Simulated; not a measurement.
Isolated molecules relaxed with PBE0-D4/def2-TZVP; ΔE leaves out vibrations. CBS: MP2 limit from def2 TZ/QZ plus the TZ coupled-cluster correction, frozen cores. DFT in def2-TZVPP. B3LYP here is the variant with VWN-RPA as its local correlation; programs differ in this.

Reaction (isomerisation): `[SiH3]C1=CN1[SiH3]` → `CC1=N[SiH2][SiH2]1`

CCSD(T)/CBS gives -59.9 kcal/mol.

Another level gave -60.7 kcal/mol. Which?
A. PBE-D4/def2-TZVPP
B. B3LYP-D4/def2-TZVPP
C. PBE0/def2-TZVPP
D. HF/def2-TZVPP

D. HF/def2-TZVPP -60.7, PBE0 -63.8, B3LYP-D4 -59.2, PBE-D4 -62.0 kcal/mol.

Largest T1 diagnostic among the species: 0.014.

From PBE to PBE0 (25 % exact exchange), in def2-TZVPP and without D4, ΔE moves by −2.2 kcal/mol.

CCSD(T)/CBS has its own doubt, a few kJ/mol and more with outer-core shells, so smaller differences from it don't rank the levels.

Wall times of runs on species here: CCSD(T)/def2-TZVPP single point (2 runs), 42 s to 2.9 min each. They ran on 4 threads of Arm Neoverse V2 or Intel Xeon 6975P-C. Shared hosts; development build.
